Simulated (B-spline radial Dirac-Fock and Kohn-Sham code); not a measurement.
**Auger decay of the N4 hole in Rf⁷⁺**

System: Rf⁷⁺ in the configuration 1s2 2s2 2p6 3s2 3p6 3d10 4s2 4p6 4d10 4f14 5s2 5p6 5d10 5f11 6s2 6p6 (tabulated as the ground configuration, which this calculation does not bear out).

Input file task.json (cfg lists n, l and occupation; rrms is the nuclear radius in fm):

```json
{"items": [{
  "Z": 104,
  "q": 7,
  "cfg": [[1, 0, 2], [2, 0, 2], [2, 1, 6], [3, 0, 2], [3, 1, 6], [3, 2, 10], [4, 0, 2], [4, 1, 6], [4, 2, 10], [4, 3, 14], [5, 0, 2], [5, 1, 6], [5, 2, 10], [5, 3, 11], [6, 0, 2], [6, 1, 6]],
  "A": 267,
  "rrms": 5.9532,
  "do": ["binding", "quiet", "decay"],
  "holes": ["K", "L1", "L2", "L3", "M1", "M2", "M3", "M4", "M5", "N1", "N2", "N3", "N4", "N5", "N6", "N7"]
}]}
```

Launch: `python xray_run.py task.json out`

Calculated with a radial atomic solver, using independent-particle rates on relativistic LDA orbitals of the hole state (multipoles up to L = 3, Coulomb Auger matrix elements, transition energies from Dirac-Fock). Kinetic energies are configuration averages from the vacuum level; the two-hole energies are estimated from single-hole states.

| transition | kinetic energy (eV) | width (meV) | share (%) |
| --- | --- | --- | --- |
| N4-N6O3 | – | 908 | 15.9 |
| N4-N6O4 | – | 927 | 16.3 |
| N4-N6O5 | – | 964 | 16.9 |
| N4-N7O4 | – | 965 | 16.9 |
| N4-N6P1 | – | 206 | 3.6 |
| N4-N6P2 | – | 174 | 3.1 |
| N4-O1O4 | 366.7 | 86.4 | 1.5 |
| N4-N6O6 | – | 98.3 | 1.7 |
| N4-N6O7 | – | 98.6 | 1.7 |
| N4-N6P3 | – | 164 | 2.9 |
| N4-O2O4 | 462.6 | 66.9 | 1.2 |
| N4-O3O4 | 586.6 | 132 | 2.3 |
| N4-O4O4 | 725.9 | 91.4 | 1.6 |
| N4-O4O5 | 744.7 | 177 | 3.1 |
| N4-O4O6 | 905.5 | 93.5 | 1.6 |
| N4-O4O7 | 908.1 | 130 | 2.3 |

A dash stands for an energy that rests on an unreliable hole state.

Coster-Kronig rates are the weakest part of this model and often come out 1.5 to 2.5 times too large. The listed channels hold 93 % of the non-radiative rate. Summed by principal shells, of 5.70 eV in all: NNO 71.7 %, NOO 16.8 %, NNP 10.1 %, NOP 1.4 %.
